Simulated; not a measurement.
Ga4+, 27 electrons, occupied as [Ne] 3s1.75 3p6 3d9 4f0.25 (fractional occupations, a model configuration). Method: Dirac Kohn-Sham, BLYP, spin-unpolarised, spherical densities, finite nucleus; open shells fill j = l - 1/2 first; Fermi nuclear charge, rms radius 3.9973 fm; computed with a radial shooting solver on a logarithmic mesh with Libxc functionals.

Unscreened Slater integrals over Kohn-Sham orbitals (eV). Large and small components are both included. Empty in this configuration: 4s1/2.

integral            value
F0(4f5/2,4f5/2)    6.5834
F2(4f5/2,4f5/2)    3.5902
F4(4f5/2,4f5/2)    2.3729
F0(4f5/2,3d5/2)    8.3200
F2(4f5/2,3d5/2)   0.79740
F4(4f5/2,3d5/2)   0.23661
G1(4f5/2,3d5/2)   0.25539
G3(4f5/2,3d5/2)   0.14494
G5(4f5/2,3d5/2)  0.098928
F0(4f5/2,3d3/2)    8.3203
F2(4f5/2,3d3/2)   0.78984
G1(4f5/2,3d3/2)   0.25074
G3(4f5/2,3d3/2)   0.14227
F0(4f5/2,3p3/2)    8.3282
F2(4f5/2,3p3/2)   0.65438
G2(4f5/2,3p3/2)  0.090689
G4(4f5/2,3p3/2)  0.058187
F0(4f5/2,4s1/2)    8.0799
G3(4f5/2,4s1/2)    1.5345
F0(3d5/2,3d5/2)    34.002
F2(3d5/2,3d5/2)    16.016
F4(3d5/2,3d5/2)    10.020
F0(3d5/2,3d3/2)    34.096
F2(3d5/2,3d3/2)    16.057
G2(3d5/2,3d3/2)    16.034
G4(3d5/2,3d3/2)    10.032
F0(3d5/2,3p3/2)    35.129
F2(3d5/2,3p3/2)    16.759
G1(3d5/2,3p3/2)    20.510
G3(3d5/2,3p3/2)    12.581
F0(3d5/2,4s1/2)    17.122
G2(3d5/2,4s1/2)    1.8471
F0(3d3/2,3d3/2)    34.191
F2(3d3/2,3d3/2)    16.099
F0(3d3/2,3p3/2)    35.227
F2(3d3/2,3p3/2)    16.797
G1(3d3/2,3p3/2)    20.534
G3(3d3/2,3p3/2)    12.598
F0(3d3/2,4s1/2)    17.134
G2(3d3/2,4s1/2)    1.8286
F0(3p3/2,3p3/2)    36.626
F2(3p3/2,3p3/2)    18.326
F0(3p3/2,4s1/2)    17.314
G1(3p3/2,4s1/2)    1.3031
F0(4s1/2,4s1/2)    13.655

The calculation behind this took 0.11 s on one thread (processor not recorded).
